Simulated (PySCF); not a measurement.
C4H8OSi.
Structure used (PBE0-D3(BJ)/def2-SVP), in Å, numbered top down from 1:
```xyz
14
C4H8OSi angstrom
O      0.736    1.901    1.722
C      0.741    0.998    0.939
C      1.767    0.462   -0.054
C      0.841   -0.754   -0.287
C     -0.261   -0.097    0.593
Si    -1.797    0.523   -0.325
H      2.763    0.269    0.374
H      1.890    1.125   -0.925
H      0.570   -0.945   -1.335
H      1.231   -1.687    0.142
H     -0.598   -0.670    1.474
H     -2.639    1.370    0.568
H     -2.593   -0.647   -0.806
H     -1.360    1.324   -1.510
```

Computed with PBE0-D3(BJ)/def2-SVP geometry optimisation, gas phase (PySCF).

Take the most abundant isotopes and a rigid rotor. 

Problem. Give the principal moments of inertia and the rotational constants in MHz.

Solution. Ia = 118.81, Ib = 216.77, Ic = 295.54 u·Å²; 505379 MHz·u·Å²/I gives A = 4254, B = 2331, C = 1710 MHz.

Problem. What kind of rotor is it?

Solution. An asymmetric top. Ray's parameter κ = (2B − A − C)/(A − C) = -0.511; −1 is the prolate and +1 the oblate limit.

Problem. What does the inertial defect say?

Solution. Not planar: Δ = Ic − Ia − Ib = -40.04 u·Å². For a rigid frame Δ = −2 Σ m c², so Σ m c² = 20.02 u·Å² lies off the ab plane: 9.98 from hydrogen and 10.04 from heavier atoms. The atom farthest from that plane is 1.74 Å away.

Problem. Give the other two planar moments, Paa and Pbb, and the rms extents of the mass along the axes.

Solution. Paa = Σ m a² = (Ib + Ic − Ia)/2 = 196.75 and Pbb = Σ m b² = (Ia + Ic − Ib)/2 = 98.79 u·Å². With the mass M = 100.03 u, the rms extents √(P/M) along a, b and c are 1.40, 0.99, 0.45 Å.

Problem. Which types of transition are allowed, and where do some lines up to J = 5 fall?

Solution. The dipole components are |μa| = 0.54 D, |μb| = 2.64 D, |μc| = 0.23 D. Intensities carry the squares of the components, which stand as 0.04 : 1.00 : 0.01 (a : b : c). Some lines, for components of 0.1 D or more:

```tsv
type	branch	J(Ka,Kc)	MHz	lower level (cm⁻¹)
a	Q	1(1,0) ← 1(1,1)	621	0.199
a	Q	5(2,3) ← 5(2,4)	3353	2.307
c	Q	4(2,3) ← 4(1,3)	3892	1.513
b	Q	2(2,1) ← 2(1,2)	7631	0.448
b	Q	5(1,4) ← 5(0,5)	9124	1.910
b	R	2(1,2) ← 1(0,1)	9384	0.135
b	R	5(2,3) ← 4(3,2)	11726	2.028
b	R	4(1,3) ← 3(2,2)	12173	1.107
a	R	4(1,4) ← 3(1,3)	14710	0.819
c	R	2(2,1) ← 1(1,1)	15092	0.199
c	R	3(1,2) ← 2(0,2)	16259	0.400
b	R	5(1,4) ← 4(2,3)	17131	1.643
b	R	5(0,5) ← 4(1,4)	17998	1.309
a	R	5(1,5) ← 4(1,4)	18239	1.309
b	R	5(1,5) ← 4(0,4)	18732	1.293
b	Q	5(5,0) ← 5(4,1)	19818	3.227
a	R	5(4,2) ← 4(4,1)	20490	2.543
a	R	5(3,3) ← 4(3,2)	20499	2.028
b	R	4(2,3) ← 3(1,2)	20990	0.942
a	R	5(1,4) ← 4(1,3)	21024	1.513
c	R	4(3,1) ← 3(2,1)	27124	1.127
c	R	5(5,0) ← 4(4,0)	40323	2.543
```

Problem. Estimate the classical rotational partition function at 100 K, 200 K and 298.15 K.

Solution. Point group C1, symmetry number σ = 1; q = (√π/σ)·√((kT/h)³/(ABC)), k/h = 20836.6 MHz/K: 40900 at 100 K, 116000 at 200 K, 211000 at 298.15 K.

Stationary, but not proved a minimum. These are rigid-rotor constants of the computed structure; measured ground-state constants (B0) also hold zero-point vibration. A rigid rotor knows nothing of internal rotation, which can split or shift real lines.

The PBE0-D3(BJ)/def2-SVP geometry optimisation behind this (14 atoms in its input) needed 43 s on one thread of Arm Neoverse V1, with a peak memory of 0.5 GiB. The host was shared with other jobs, which can slow a run.
